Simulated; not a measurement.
`C[B]([SiH3])[GaH2]` + `[NH2][Sc]([OH])[O][SiH3]` → `[NH2][Sc]([O][SiH3])[O][SiH3]` + `C[BH][GaH2]`  (cleavage of the Si–B bond)

Program: an electronic-structure code. Geometries: PBE0-D4/def2-TZVP. ΔE: electronic, gas phase. CCSD(T)/CBS adds triple-zeta CCSD(T) − MP2 to the extrapolated MP2 energy (def2 sets, frozen cores). DFT in def2-TZVPP. B3LYP here is the variant with VWN-RPA as its local correlation; programs differ in this. For Ga, Sc outer-core shells are correlated without core-valence functions, which leaves a few kJ/mol of doubt a bond. Scalar relativity is left out up to krypton. One conformer a species, not always the lowest.

`C[B]([SiH3])[GaH2]`:

Cartesian coordinates in Å:
```
C 0.792 0.338 1.489
B 0.055 0.209 0.119
Si 0.366 -1.452 -0.995
Ga -1.360 1.548 -0.593
H 1.767 -0.154 1.543
H 0.864 1.342 1.911
H 0.135 -0.229 2.173
H 0.021 -1.282 -2.435
H -0.547 -2.505 -0.453
H 1.762 -1.973 -0.914
H -0.949 2.743 -1.538
H -2.905 1.413 -0.306
```

`[NH2][Sc]([OH])[O][SiH3]`:

Cartesian coordinates in Å:
```
N -1.700 -1.722 0.732
Sc -1.071 -0.074 -0.168
O -2.360 0.949 -1.053
O 0.789 0.327 -0.052
Si 2.359 0.740 0.005
H -1.127 -2.376 1.250
H -2.652 -2.063 0.759
H -2.855 1.594 -1.548
H 2.677 1.425 1.290
H 2.710 1.666 -1.110
H 3.229 -0.465 -0.106
```

`[NH2][Sc]([O][SiH3])[O][SiH3]`:

Cartesian coordinates in Å:
```
N -1.915 1.880 0.382
Sc -0.520 0.509 0.103
O -0.780 -0.756 -1.288
Si -0.910 -1.893 -2.444
O 0.997 0.542 1.244
Si 2.341 0.488 2.159
H -1.905 2.610 1.083
H -2.771 1.981 -0.149
H 0.354 -2.672 -2.568
H -2.014 -2.840 -2.122
H -1.202 -1.265 -3.763
H 2.037 0.887 3.562
H 2.913 -0.887 2.180
H 3.374 1.417 1.622
```

`C[BH][GaH2]`:

```xyz
9

C    -0.817   -1.092    0.449
B     0.041    0.198    0.599
Ga    0.908    1.275   -0.953
H    -1.602   -1.186    1.204
H    -0.103   -1.903    0.679
H    -1.227   -1.306   -0.538
H     0.266    0.562    1.725
H     2.328    0.926   -1.550
H     0.207    2.525   -1.615
```

**Question.** Is it downhill or uphill in electronic energy at CCSD(T)/CBS, and by how much? (Estimate.)

**Answer.** The calculation gave: Downhill: ΔE = -122.0 kJ/mol.

**Question.** What do these levels give: revPBE-D4, B97M-V, B3LYP-D4, CAM-B3LYP-D4, BLYP, r2SCAN, B3LYP, r2SCANh, BHLYP, HF/def2-TZVPP, MP2/def2-TZVPP, HF/def2-QZVPP? (Best estimate.)

**Answer.** The calculation gave: revPBE-D4 -96.0, B97M-V -117.1, B3LYP-D4 -119.8, CAM-B3LYP-D4 -126.1, BLYP -118.6, r2SCAN -115.6, B3LYP -124.7, r2SCANh -117.4, BHLYP -136.6, HF/def2-TZVPP -154.6, MP2/def2-TZVPP -127.0, HF/def2-QZVPP -157.5 kJ/mol.

Largest T1 diagnostic among the species: 0.015.

From BLYP to BHLYP (50 % exact exchange), in def2-TZVPP and without D4, ΔE moves by −18.1 kJ/mol. Leaving LDA and LC-ωPBE aside and taking each functional with its dispersion term where it has one, the values, not all of them listed here, spread over 36.1 kJ/mol, from BHLYP-D4 to PBE-D4. LDA lies +5.1 kJ/mol from PBE without D4. In def2-TZVPP, CCSD(T) changes the Hartree–Fock value by +33.0 kJ/mol (the triples alone add +4.3 kJ/mol) and MP2 changes it by +27.6 kJ/mol.

Wall times of runs on species here (9 to 14 atoms): revPBE-D4/def2-TZVPP single point (4 runs), 2.2 to 6.5 s each on 2 to 4 threads, plus one NVIDIA H100 GPU for 2 of the runs; PBE0-D4/def2-TZVPP single point (4 runs), 2.2 to 6.5 s each on 2 to 4 threads, plus one NVIDIA H100 GPU for 2 of the runs; CAM-B3LYP-D4/def2-TZVPP single point (4 runs), 3.4 to 7 s each on 2 to 4 threads, plus one NVIDIA H100 GPU for 2 of the runs; B97M-V/def2-TZVPP single point (4 runs), 3.4 to 14 s each on 2 to 4 threads, plus one NVIDIA H100 GPU for 2 of the runs; CCSD(T)/def2-QZVPP single point, 19 s on one NVIDIA H100 GPU, with 2 threads; PBE0-D4/def2-TZVP vibrational analysis (4 runs), 63 s to 3.4 min each on 2 to 4 threads, plus one NVIDIA H100 GPU for 2 of the runs. They ran on AMD EPYC 7R13 or Arm Neoverse V1. The hosts and some GPUs were shared, so the times are rough. The program was a development build.
